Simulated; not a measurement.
Q: The nobelium ion No+, 101 electrons, occupied as [Rn] 5f14 7s1. Method: scalar-relativistic Kohn-Sham, AM05, spin-unpolarised, spherical densities, point nucleus; computed with a radial shooting solver on a logarithmic mesh with Libxc functionals. Some entries of the table are withheld. Estimate them.

| orbital | occ. | eigenvalue (Ry) | r(max) (bohr) | <r> (bohr) |
|---|---|---|---|---|
| 1s | 2 | -11052.73 | (1) | 0.01158 |
| 2s | 2 | -2153.774 | 0.04074 | (2) |
| 2p | 6 | -1709.139 | (3) | 0.04693 |
| 3s | 2 | -561.0720 | (4) | 0.1259 |
| 3p | 6 | -440.6726 | 0.1222 | 0.1329 |
| 3d | 10 | -353.7966 | 0.1004 | 0.1216 |
| 4s | 2 | -151.2494 | 0.2581 | 0.2699 |
| 4p | 6 | -112.1723 | 0.2817 | 0.2961 |
| 4d | 10 | -79.08112 | 0.2841 | 0.3058 |
| 4f | 14 | -46.02192 | 0.2419 | 0.2946 |
| 5s | 2 | -35.34457 | 0.5224 | 0.5444 |
| 5p | 6 | -22.72059 | 0.5883 | 0.6211 |
| 5d | 10 | -11.27424 | 0.6545 | 0.7162 |
| 6s | 2 | -5.23693 | 1.094 | 1.203 |
| 6p | 6 | -2.40738 | 1.352 | 1.559 |
| 5f | 14 | -0.94410 | 0.7855 | 1.054 |
| 7s | 1 | -0.71616 | 2.922 | 3.396 |

A: 
(1) 1s r(max) (bohr): 0.006600
(2) 2s <r> (bohr): 0.04859
(3) 2p r(max) (bohr): 0.03614
(4) 3s r(max) (bohr): 0.1164

The run behind this needed 0.22 s of wall time on one thread of Arm Neoverse V2. The host was shared, so the time is rough.
